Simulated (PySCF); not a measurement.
SiGe3H10O

SiGe3H10O is a small molecule, neutral, singlet. The structure, one conformer, was relaxed in the gas phase by PBE0-D3(BJ)/def2-SVP. No frequency run checks that it is a minimum.

SMILES: [GeH3][O][SiH]([GeH3])[GeH3]

Coordinates in Å:
```
Si1     0.380   -0.913   -0.401
Ge2     1.937    0.770   -1.081
Ge3     0.376   -1.061    1.987
O4     -1.140   -0.568   -0.989
Ge5    -2.355    0.694   -0.670
H6      0.799   -2.231   -0.969
H7      1.973    0.916   -2.615
H8      3.358    0.433   -0.587
H9      1.537    2.134   -0.483
H10    -0.655   -2.087    2.496
H11     1.772   -1.475    2.492
H12     0.031    0.309    2.609
H13    -1.734    2.063   -1.004
H14    -2.747    0.622    0.817
H15    -3.540    0.368   -1.587
```

Shieldings: GIAO PBE0/pcSseg-1. Shifts are against computed references at the same level: H TMS (σ 31.27 ppm), Si TMS (σ 352.0 ppm). Core levels by delta-SCF with SCAN, pcX-2 on the ionised atom and pcseg-1 elsewhere, spin-free X2C (2p3/2 is the spin-free 2p value less a third of a first-order spin-orbit splitting); from the vacuum level, for chosen atoms.

Q: Give the NMR and core-level values of the distinct atoms.

A: 
```json
{"atoms": "Si1", "bonded to": "2 Ge + 1 O + 1 H", "σ (ppm)": "346.7", "δ (ppm)": "5.3", "core level (eV)": "2p3/2 106.79"}
{"atoms": "Ge2", "bonded to": "1 Si + 3 H", "σ (ppm)": "1679.5", "δ (ppm)": "-", "core level (eV)": "-"}
{"atoms": "Ge3", "bonded to": "1 Si + 3 H", "σ (ppm)": "1677.8", "δ (ppm)": "-", "core level (eV)": "-"}
{"atoms": "O4", "bonded to": "1 Ge + 1 Si", "σ (ppm)": "341.4", "δ (ppm)": "-", "core level (eV)": "1s 537.21"}
{"atoms": "Ge5", "bonded to": "1 O + 3 H", "σ (ppm)": "1412.1", "δ (ppm)": "-", "core level (eV)": "-"}
{"atoms": "H6", "bonded to": "1 Si", "σ (ppm)": "25.09", "δ (ppm)": "6.18", "core level (eV)": "-"}
{"atoms": "H7 H8 H9", "bonded to": "1 Ge", "σ (ppm)": "27.68", "δ (ppm)": "3.59", "core level (eV)": "-"}
{"atoms": "H10 H11 H12", "bonded to": "1 Ge", "σ (ppm)": "27.66", "δ (ppm)": "3.61", "core level (eV)": "-"}
{"atoms": "H13 H14 H15", "bonded to": "1 Ge", "σ (ppm)": "26.17", "δ (ppm)": "5.10", "core level (eV)": "-"}
```

Values are those of this one static structure, with the three H of a rotating XH3 group averaged; atoms that internal rotation interchanges would show their mean in an NMR spectrum.

Q: By CAM-B3LYP/def2-SVPD (TDDFT singlets, Tamm-Dancoff triplets, ionisation by delta-SCF), where does absorption start, and what does vertical ionisation take?

A: The lowest singlet lies at 5.59 eV (f 0.004), the strongest of the first 6 at 7.06 eV (f 0.302), the lowest triplet at 5.13 eV; vertical ionisation takes 9.12 eV.

Shieldings and excitations lack spin-orbit coupling, which matters at and next to atoms heavier than Zn.

The 3 runs behind this took 5.2 min in all, one thread each of AMD EPYC 7R43 64-Core on a shared host, launched as `OMP_NUM_THREADS=1 python cluster_run.py task.json out`.
